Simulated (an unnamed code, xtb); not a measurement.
# Two structures of CH2FNaOSi

Structure I: a singlet given by its coordinates. Structure II: a singlet given by its coordinates. Both are isolated molecules in the gas phase, relaxed with B3LYP/6-31G*.

I (Å):

```xyz
7

C     0.0786    1.2455    0.4770
F    -0.5834    1.6533    3.0355
Na    1.0489    2.8507    1.9853
O    -2.8430    1.5450    1.4991
Si   -1.3246    1.3299    1.5525
H     0.8655    0.5501    0.7907
H    -0.1149    1.1869   -0.5921
```

Close contacts (Å): C1–Na3 2.41, C1–Si5 1.77, F2–Na3 2.28, F2–Si5 1.69, Na3–Si5 2.85, O4–Si5 1.53, C1–H6 1.10, C1–H7 1.09.

II (Å):

| atom | x (Å) | y (Å) | z (Å) |
| --- | --- | --- | --- |
| C | 0.4799 | -1.4719 | 0.6379 |
| F | 0.2591 | 0.5579 | -1.3614 |
| Na | -1.2755 | 2.2167 | -1.1694 |
| O | -1.4536 | 0.9463 | 0.5066 |
| Si | -0.3096 | -0.0645 | 0.1089 |
| H | 1.2823 | -1.9151 | 0.0583 |
| H | 0.2039 | -1.9622 | 1.5646 |

Close contacts (Å): C1–Si5 1.70, F2–Na3 2.27, F2–Si5 1.69, Na3–O4 2.11, Na3–Si5 2.79, O4–Si5 1.58, C1–H6 1.08, C1–H7 1.08.

Problem. Which of the two would you expect CCSD(T)/def2-SVP + ΔMP2/def2-TZVPP electronic energies to favour?

Solution. Structure II; the calculation gives E(II) − E(I) = −44.0 kJ/mol.

The same difference at several levels:

```csv
level,geometry,E(II) − E(I) (kJ/mol),departure from the last row (kJ/mol),"job, with rough time for the two"
B3LYP/6-31G*,B3LYP/6-31G*,−33.9,+10.2,"optimisation, 81 s"
HF/def2-SVP,B3LYP/6-31G*,−69.2,−25.2,part of the CCSD(T) run
MP2/def2-SVP,B3LYP/6-31G*,−47.8,−3.8,part of the CCSD(T) run
CCSD(T)/def2-SVP,B3LYP/6-31G*,−52.0,−7.9,single point
CCSD(T)/def2-SVP + ΔMP2/def2-TZVPP,B3LYP/6-31G*,−44.0,,"single point, 24 s"
```

The levels shown agree on the order. The largest departure from CCSD(T)/def2-SVP + ΔMP2/def2-TZVPP is that of HF/def2-SVP, 25.2 kJ/mol. Levels run at GFN2-xTB geometries aren't shown. The last row adds to CCSD(T) the change of the MP2 difference between the two basis sets, here +7.9 kJ/mol.

With harmonic frequencies from B3LYP/6-31G* (ideal gas, rigid rotor, one conformer each, 400 K, 1 atm): on the last row, ΔE + ΔZPE = −44.9 kJ/mol. A mode under 50 cm⁻¹ makes harmonic enthalpies and free energies unreliable, so none is given.

The correlated steps freeze 9 core orbitals; the last core shell of Na is correlated, in a basis made for valence electrons. Programs: unnamed code; the last row on 1 thread of Intel(R) Xeon(R) Platinum 8488C (Sapphire Rapids) on a shared host.

Cost: 14 timed runs behind this (inputs of 7 atoms), on one thread of Intel Xeon Platinum 8488C (Sapphire Rapids). The machines were shared, so the times are rough. The unnamed code was a development build.
